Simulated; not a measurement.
Problem. Db14+, 91 electrons, occupied as [Rn] 5f5. All-electron calculation, Dirac Kohn-Sham, LB94 model potential, spin-unpolarised, spherical densities, finite nucleus; open shells fill j = l - 1/2 first; Fermi nuclear charge, rms radius 5.96 fm (estimated from 0.836 A^(1/3) + 0.57 fm). Program: a radial shooting solver on a logarithmic mesh with Libxc functionals. Some entries of the table are withheld. Estimate them.

| orbital | occ. | eigenvalue (eV) | r(max) (bohr) | <r> (bohr) |
|---|---|---|---|---|
| 1s1/2 | 2 | -161855.5 | 0.006211 | 0.01105 |
| 2s1/2 | 2 | -32163.78 | 0.03906 | 0.04540 |
| 2p1/2 | 2 | -31264.06 | 0.02646 | 0.03583 |
| 2p3/2 | 4 | -23639.89 | 0.03730 | 0.04802 |
| 3s1/2 | 2 | -8690.264 | 0.1115 | 0.1193 |
| 3p1/2 | 2 | -8255.590 | 0.1020 | 0.1109 |
| 3p3/2 | 4 | -6441.044 | 0.1231 | 0.1326 |
| 3d3/2 | 4 | -5750.638 | 0.09362 | 0.1134 |
| 3d5/2 | 6 | -5416.713 | 0.09899 | 0.1195 |
| 4s1/2 | 2 | -2608.142 | 0.2469 | 0.2568 |
| 4p1/2 | 2 | -2400.569 | 0.2414 | (1) |
| 4p3/2 | 4 | -1898.263 | 0.2808 | (2) |
| 4d3/2 | 4 | -1569.293 | 0.2670 | 0.2854 |
| 4d5/2 | 6 | -1482.825 | 0.2776 | 0.2966 |
| 4f5/2 | 6 | -1051.317 | 0.2289 | 0.2767 |
| 4f7/2 | 8 | -1026.425 | 0.2335 | 0.2819 |
| 5s1/2 | 2 | -852.3597 | 0.4942 | 0.5100 |
| 5p1/2 | 2 | -762.6386 | 0.5008 | 0.5204 |
| 5p3/2 | 4 | -620.4606 | 0.5757 | 0.5986 |
| 5d3/2 | 4 | -486.5474 | 0.5991 | 0.6347 |
| 5d5/2 | 6 | -464.8091 | 0.6204 | 0.6576 |
| 6s1/2 | 2 | -343.2834 | 0.9574 | (3) |
| 6p1/2 | 2 | -308.5963 | (4) | 1.035 |
| 5f5/2 | 5 | -306.6433 | 0.6724 | 0.7474 |
| 5f7/2 | 0 | -301.8812 | 0.6832 | 0.7594 |
| 6p3/2 | 4 | -269.4364 | (5) | 1.174 |
| 6d3/2 | 0 | -220.3975 | 1.266 | (6) |
| 6d5/2 | 0 | -214.7095 | 1.305 | (7) |
| 7s1/2 | 0 | -187.3637 | 1.733 | 1.711 |

Solution. 
(1) 4p1/2 <r> (bohr): 0.2527
(2) 4p3/2 <r> (bohr): 0.2931
(3) 6s1/2 <r> (bohr): 0.9864
(4) 6p1/2 r(max) (bohr): 0.9995
(5) 6p3/2 r(max) (bohr): 1.141
(6) 6d3/2 <r> (bohr): 1.308
(7) 6d5/2 <r> (bohr): 1.345

Run time: the calculation behind this needed 0.25 s of wall time on one thread (processor not recorded).
